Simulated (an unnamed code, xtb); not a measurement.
C4H7NSi: 3 structures ranked

3 gas-phase structures of C4H7NSi, from a drawn sample of its isomers (lower ones may exist). Each was relaxed with GFN2-xTB:

A. `N#C[C@@H]1C[C@H]1[SiH3]`, a singlet
B. `N#CC1([SiH3])CC1`, a singlet
C. `N#C[C@@H]1C[C@@H]1[SiH3]`, a singlet

Task: Estimate their order in r2SCAN-D4/def2-SVP energy at these geometries, lowest first.

Result: Calculated order at r2SCAN-D4/def2-SVP: B (0.0), A (3.1), C (4.8) kJ/mol. Less than 1 kcal/mol parts B and A; A and C, so the order within those pairs means little.

Energies above the lowest of each column, in kJ/mol; the last columns are at PBE-D3(BJ)/def2-SVP geometries:

```tsv
structure	GFN2-xTB	HF/STO-3G	r2SCAN-D4/def2-SVP	PBE-D3(BJ)/def2-SVP	CCSD(T)/def2-SVP + ΔMP2/def2-TZVPP
B	0.0	0.0	0.0	0.0	0.0
A	7.4	1.4	3.1	2.5	3.9
C	8.9	3.8	4.8	3.9	5.7
```

Every level run on B puts it lowest or level with the lowest. ΔMP2 is the change of the MP2 energy from the smaller to the larger basis.

Programs: unnamed code, xtb 6.7.1.

Wall time of the runs with 13 atoms in the input: unnamed code (15 runs), 0.28 to 18 s each. They ran on 2 threads of Intel Xeon Platinum 8375C (Ice Lake). The times give a sense of scale. The hosts were shared with other jobs. The unnamed code was a development build.
